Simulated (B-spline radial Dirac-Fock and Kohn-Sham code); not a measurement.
Form factor and incoherent scattering function of Pu³⁶⁺

System: the Pu³⁶⁺ ion, [Kr] 4d10 4f12.

These are calculated numbers from a B-spline atomic structure program; the model is Dirac-Fock orbitals of the configuration average with a finite nucleus. f₀ is the Fourier transform of the spherical electron density, S the Waller-Hartree incoherent function, and s = sin θ/λ.

```csv
s (Å⁻¹),f₀,S
0,58.000,0.000
0.06,57.893,0.075
0.07,57.855,0.102
0.09,57.761,0.169
0.11,57.643,0.252
0.14,57.423,0.406
0.18,57.051,0.667
0.23,56.462,1.078
0.28,55.742,1.576
0.36,54.336,2.540
0.45,52.424,3.829
0.56,49.701,5.627
0.71,45.516,8.313
0.89,40.185,11.635
1.11,33.873,15.524
1.4,26.825,20.108
1.76,20.714,25.003
2.21,16.411,30.241
2.77,13.551,35.584
3.48,10.850,40.520
4.37,8.001,44.629
5.49,5.843,48.072
6.9,4.652,50.936
```

f₀ starts at the number of electrons, 58, and has fallen to half at s ≈ 1.31 Å⁻¹. The sum of ⟨r²⟩ over the electrons is 4.024 bohr².
